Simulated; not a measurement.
Program: an electronic-structure code.

Input:

```yaml
crystal:
  periodic: [false, false, false]
  atoms:
    - { symbol: "N", position_ang: [-0.787137, 1.142749, 0.605448] }
    - { symbol: C, position_ang: [-0.20576, 0.348572, -0.464298] }
    - { symbol: Si, position_ang: [1.190319, -0.766036, 0.204103] }
    - { symbol: S, position_ang: [-1.48966, -0.699933, -1.270919] }
    - { symbol: H, position_ang: [-0.08992, 1.769289, 1.011186] }
    - { symbol: H, position_ang: [-1.552298, 1.719929, 0.252002] }
    - { symbol: H, position_ang: [0.183476, 0.927002, -1.330304] }
    - { symbol: H, position_ang: [1.904196, -1.414137, -0.931077] }
    - { symbol: H, position_ang: [0.610573, -1.798041, 1.107704] }
    - { symbol: H, position_ang: [2.165732, 0.063988, 0.979594] }
    - { symbol: H, position_ang: [-1.864123, -1.350381, -0.142938] }
basis:
  gaussian: { orbitals: def2-SVP }
hamiltonian:
  xc: b3lyp
  dispersion: d4
neb:
  order_check: false
  images: 9
  f_tol: 0.03
  max_iterations: 8
  optimiser: fire
  climbing: immediate
  final_atoms:
    - { symbol: H, position_ang: [-2.17674503, -1.39407002, -0.58513089] }
    - { symbol: H, position_ang: [2.19821837, 0.1605749, 0.79336776] }
    - { symbol: H, position_ang: [1.02902164, -1.87309145, 1.2440792] }
    - { symbol: H, position_ang: [2.0305436, -1.58807181, -0.91366338] }
    - { symbol: H, position_ang: [-1.1926875, 1.13081005, 1.04966805] }
    - { symbol: H, position_ang: [-1.16577445, 1.855267, -0.43119047] }
    - { symbol: H, position_ang: [0.20792726, 1.84024244, 0.50759151] }
    - { symbol: S, position_ang: [-1.40783291, -0.65597172, -1.47668463] }
    - { symbol: Si, position_ang: [1.28428419, -0.85678559, 0.15234268] }
    - { symbol: C, position_ang: [-0.1431458, 0.04728233, -0.52557] }
    - { symbol: "N", position_ang: [-0.59841136, 1.27681487, 0.20569116] }
  initial_path: idpp
```

Command:

```bash
$ dft run input.yaml --threads 2 --pin off --max-ram 3072MiB --backend cpu --events-out ev --progress --plain --runs-dir out
```

Problem. Does this input run?

Solution. The input was rejected before any iteration.

```
Error: 8 input errors — fix all and re-run
  1. invalid value for `neb.final_atoms`: atom 0 is H but atom 0 of crystal.atoms is N — the final endpoint must list the same atoms in the same order
  2. invalid value for `neb.final_atoms`: atom 1 is H but atom 1 of crystal.atoms is C — the final endpoint must list the same atoms in the same order
  3. invalid value for `neb.final_atoms`: atom 2 is H but atom 2 of crystal.atoms is Si — the final endpoint must list the same atoms in the same order
  4. invalid value for `neb.final_atoms`: atom 3 is H but atom 3 of crystal.atoms is S — the final endpoint must list the same atoms in the same order
  5. invalid value for `neb.final_atoms`: atom 7 is S but atom 7 of crystal.atoms is H — the final endpoint must list the same atoms in the same order
  6. invalid value for `neb.final_atoms`: atom 8 is Si but atom 8 of crystal.atoms is H — the final endpoint must list the same atoms in the same order
  7. invalid value for `neb.final_atoms`: atom 9 is C but atom 9 of crystal.atoms is H — the final endpoint must list the same atoms in the same order
  8. invalid value for `neb.final_atoms`: atom 10 is N but atom 10 of crystal.atoms is H — the final endpoint must list the same atoms in the same order
```

Run time: the B3LYP-D4/def2-SVP path search behind this (11 atoms in its input) lasted 0.03 s of wall time on 2 threads of Arm Neoverse V1. The host was shared with other jobs. The program was a development build.
